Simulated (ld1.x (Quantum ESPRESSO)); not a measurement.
## tin (Sn): RRKJ pseudisation with LDA (PZ), fully relativistic reference atom.

* Element: tin
* Generator: ld1.x (Quantum ESPRESSO) 7.5
* Type: norm-conserving RRKJ (Kleinman–Bylander form)
* Functional: LDA (PZ)
* Relativity: fully relativistic
* Frozen core: [Kr] 4d10
* Valence charge: 4
* Reference configuration: 5s2 5p1 (charge +1)
* Partial waves: 5s (bound): rc 2.15 bohr; 5d channel at 0.1 Ry: rc 2.15 bohr; 5p (bound): rc 2.00 bohr
* Local potential: the p channel
* Core correction: Bessel-smoothed model core, default radius (core density twice the valence density)

Open shells are filled in proportion to 2j + 1 (rel_dist='average').

All-electron outer shells of the reference configuration (LDA (PZ), scalar-relativistic, ld1.x):

| shell | level (eV) | outermost node (bohr) | outermost maximum (bohr) |
| --- | --- | --- | --- |
| 5s | -18.16 | 0.98 | 1.97 |
| 5p | -10.53 | 1.08 | 2.40 |

**Question.** Does this generation succeed?

**Answer.** No. ld1.x (Quantum ESPRESSO) 7.5 stopped with "compute_phi: phi has nodes before r_c": the RRKJ expansion in Bessel functions gave a pseudo-wave with a node inside its radius. Before that it printed "This function has    1 nodes for 0 < r <    2.145".

Time and hardware: the calculation behind this lasted 0.12 s of wall time on one thread (processor not recorded).
